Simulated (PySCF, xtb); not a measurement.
Ga(H)2(Cl)(OH2) (ClGaH4O), SMILES O.[Cl][GaH2] (of its parts, which are bonded in the computed structure), neutral, multiplicity 1.

GFN2-xTB (xtb) at its own geometry gives an orbital gap of 6.95 eV and a dipole moment of 5.60 D.

The structure is a stationary point at ωB97X-D3(BJ)/def2-SVP.

Problem. What does PySCF with CAM-B3LYP/def2-TZVPD give? (Estimate from the structure and the level; the computed values follow.)

Solution. gap 9.11 eV (levels -9.37 and -0.26 eV), dipole 3.68 D.
